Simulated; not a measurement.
The same atomization along the group Cu, Ag, Au.

Isolated molecules relaxed with PBE0-D4/def2-TZVP; ΔE leaves out vibrations. CCSD(T)/CBS adds triple-zeta CCSD(T) − MP2 to the extrapolated MP2 energy (def2 sets, frozen cores). This one scheme is used for every species, atoms too. For atomizations the MP2-based limit and the directly extrapolated one differ by several kJ/mol either way, and by 10 to 25 for some Ge, Se and Sn compounds, so smaller differences from it don't rank the levels. Open shells (•) are unrestricted, without spin–orbit coupling. Spin–orbit coupling would lower the free atoms: a little for C, O. def2 core potentials past Kr. For Ag, Au outer-core shells are correlated without core-valence functions, so the limit isn't a true one: a few kJ/mol of doubt a bond, and 10 to 20 or more in all where bonds break to atoms. Scalar relativity is left out up to krypton. One conformer a species, not always the lowest.

Order these by ΔE at CCSD(T)/CBS, lowest first. (Estimate.)
A. `C[O][Ag-][OH2+]` → C• + Ag• + 5 H• + 2 O•
B. `C[O][Au-][OH2+]` → C• + Au• + 5 H• + 2 O•
C. `C[O][Cu-][OH2+]` → C• + Cu• + 5 H• + 2 O•

A (+30.22 eV), B (+30.70 eV), C (+31.36 eV).

Largest T1 diagnostic: 0.025, for `C[O][Cu-][OH2+]`.

Wall times of runs on species here (9 atoms): PBE0-D4/def2-TZVP relaxation (3 runs), 6 to 75 s each; PBE0-D4/def2-TZVP vibrational analysis (3 runs), 37 to 89 s each. They ran on 4 threads of AMD EPYC 9R45 or Arm Neoverse V2 (where recorded). Some hosts were shared with other jobs. The program was a development build.
